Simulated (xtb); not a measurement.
xtb was given this input:
```
$ xtb mol.xyz --gfn 2 --uhf 1 --opt vtight --json

# file mol.xyz
6

O      1.75187771     0.27403307     0.04915722
C      0.58201601     0.41842423     0.03585545
H      0.06299058     1.36496619     0.02498187
C     -0.31783735    -0.75149307     0.04810263
H     -1.01563698    -0.67530376     0.87607526
H     -1.00274775    -0.73369456    -0.88301277
```

Question: What does this run give for the dipole moment, total energy at the end of the optimisation?

Answer: 
- dipole moment: 3.31 D
- total energy at the end of the optimisation: -9.7704 Eh
